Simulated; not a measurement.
Trial structure: [MnH4]−, multiplicity 1.

```xyz
5

Mn     0.0245     0.0566    -0.0088
H     -0.0094     0.0001     1.7069
H      1.6102    -0.0381    -0.5611
H     -0.8130     1.3534    -0.5847
H     -0.8123    -1.3720    -0.5523
```
Charge -1, spin multiplicity 1.

Method: CAM-B3LYP/def2-TZVPD, unrestricted.

After 10 energy evaluations the energy has fallen by 12.2 kcal/mol and the intended bonds are there, in a shape that is square planar. The end point (D4h): minimum.

Final geometry:
```xyz
5

Mn     0.0001    -0.0023    -0.0026
H      0.4727     0.8305     1.3498
H      1.4477    -0.8119    -0.0033
H     -1.4414     0.8162     0.0131
H     -0.4790    -0.8324    -1.3570
```

At this level the state lies 47.1 kcal/mol above the end found at multiplicity 5. With <S²> = 2.00, this M_S = 0 solution mixes singlet and higher spin states and is not a pure singlet. Bonds are judged by distance (1.2 times the sum of covalent radii, 1.32 for bridging hydrogen, 1.5 where pieces are held stiffly; atoms across a flat four-ring of two O, N, S or halogen bridges, and doubly bridged s-block atoms, are not joined).
